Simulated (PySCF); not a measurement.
Gas-phase reaction: 2 Ga(CH3)3 + t-C2H2Cl2 → 2 GaCl + 2 C3H7 (i-propyl) + 2 CH3

Energies from PySCF, thermal terms from the rigid-rotor harmonic-oscillator model, ideal gas at 1 bar. † marks an energy on the PBE0/def2-TZVP geometry and frequencies; other levels use their own. MP2 and CCSD(T) freeze the core. 6-31G* has spherical d functions here. Open shells (unrestricted): C3H7 (i-propyl) (multiplicity 2), CH3 (multiplicity 2); the rest are closed-shell singlets. B3LYP is the form with VWN-RPA correlation. Ga: all electrons, no relativistic terms. MP2 isn't extrapolated to the basis-set limit. CCSD(T) isn't extrapolated to the basis-set limit.

| level | ΔH°(298 K), kJ |
|---|---|
| B3LYP/6-31G* | 234 |
| CCSD(T)/def2-SVP† | ___ |
| HF/6-31G* | 15 |
| MP2/def2-SVP† | ___ |
| PBE/def2-SVP | 319 |
| PBE/def2-TZVP† | 335 |
| PBE0/def2-SVP† | ___ |
| PBE0/def2-TZVP | 322 |
| LDA/def2-TZVP† | ___ |
| ωB97X-V/def2-TZVP† | 374 |

**Question.** Fill in the missing entries.

**Answer.** 
- CCSD(T)/def2-SVP†, ΔH°(298 K), kJ: 303
- MP2/def2-SVP†, ΔH°(298 K), kJ: 371
- PBE0/def2-SVP†, ΔH°(298 K), kJ: 304
- LDA/def2-TZVP†, ΔH°(298 K), kJ: 515
